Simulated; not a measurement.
Reactions of `CC(C)OB(N)F`.

Calculated with an electronic-structure code (gas phase, PBE0-D4/def2-TZVP geometries, no zero-point term in ΔE). CCSD(T)/CBS adds triple-zeta CCSD(T) − MP2 to the extrapolated MP2 energy (def2 sets, frozen cores). Elements past krypton have def2 core potentials. For Ge, In, Zr outer-core shells are correlated without core-valence functions, which leaves a few kJ/mol of doubt a bond. Scalar relativity is left out up to krypton. Each species was taken in one conformer, which may not be the lowest.

(1) Order these by ΔE at CCSD(T)/CBS, lowest first. (An estimate is asked.)
A. `CC(C)OB(N)F` + `C[O][In]([OH])[SH]` → `C[O][In]([SH])[O]C(C)C` + `NB(O)F`
B. `CC(C)OB(N)F` + `B[CH2][GeH3]` → `NB(F)[CH2][GeH3]` + `BOC(C)C`
C. `CC(C)OB(N)F` + `[NH2][Zr]([F])([F])[F]` → `CC(C)[NH][Zr]([F])([F])[F]` + `NB(O)F`
D. `CC(C)OB(N)F` + `C[SiH2]C(F)S` → `CC(C)OB(F)S` + `C[SiH2]C(N)F`

Largest T1 diagnostic: 0.017, for `[NH2][Zr]([F])([F])[F]`.

## Answers

(1) B (-0.23 eV), C (-0.11 eV), A (+0.04 eV), D (+0.40 eV).

Wall times of runs on species here: PBE0-D4/def2-TZVP vibrational analysis (6 runs), 46 s to 3.7 min each. They ran on 2 to 4 threads of AMD EPYC 7R13 or Arm Neoverse V2 (where recorded), plus one NVIDIA H100 GPU for one of the runs. Some shared hosts and GPUs; development build.
